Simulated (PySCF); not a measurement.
Screening by computed properties: pick the candidate that meets the target.

Each SMILES stands for a single optimised conformer of the isolated species, non-relativistic unless stated. Electronic properties by PySCF.

The conformers computed, where there is a choice (atom-mapped SMILES and torsion angles):
- `[F:1][CH2:2][C@@H:3]1[SiH2:4][C@@H:5]1[C:6]([F:7])=[C:8]([F:9])[F:10]`: F1–C2–C3–Si4 -97°, Si4–C5–C6–F7 -28°
- `[CH2:1]=[CH:2][Si@@H:3]1[CH2:4][C@@:5]1([F:6])[C:7]([F:8])([F:9])[F:10]`: C1–C2–Si3–C4 -148°, C4–C5–C7–F8 -66°
- `[F:1][C@@H:2]([C:3]#[C:4][SiH3:5])[CH2:6][C:7]([F:8])([F:9])[F:10]`: F1–C2–C6–C7 167°, C2–C6–C7–F8 66°
- `[CH:1]#[C:2][C:3]#[C:4][Si@@H:5]([CH2:6][SiH3:7])[SiH2:8][NH2:9]`: C4–Si5–C6–Si7 180°, C4–Si5–Si8–N9 159°, H–N9–Si8–Si5 50°, H–N9–Si8–Si5 -172°

Task: Wanted: dipole moment above 1.6 D (PBE0/pcSseg-1) and HOMO energy below -7 eV (PBE0/pcSseg-1), at GFN2-xTB geometries. Which candidate meets both?
A. `C(F)(F)(F)[C@@]1(F)[Si@@H](C1)C=C`
B. `F[C@@H](C#C[SiH3])CC(F)(F)F`
C. `C(#CC#C)[Si@@H](C[SiH3])[SiH2]N`
D. `FC[C@@H]1[SiH2][C@@H]1C(F)=C(F)F`

Result: A. Computed values:
| species | dipole moment | HOMO energy |
| --- | --- | --- |
| F[C@@H](C#C[SiH3])CC(F)(F)F | 0.80 D | -8.28 eV |
| C(#CC#C)[Si@@H](C[SiH3])[SiH2]N | 1.24 D | -7.22 eV |
| FC[C@@H]1[SiH2][C@@H]1C(F)=C(F)F | 1.98 D | -6.73 eV |
| C(F)(F)(F)[C@@]1(F)[Si@@H](C1)C=C | 3.96 D | -7.37 eV |

Run times: 4 timed runs behind this (PBE0/pcSseg-1 NMR shielding; inputs of 16 to 20 atoms) took 71 to 93 s of wall time each, on one thread of Arm Neoverse N1. The hosts were shared with other jobs, which can slow a run.
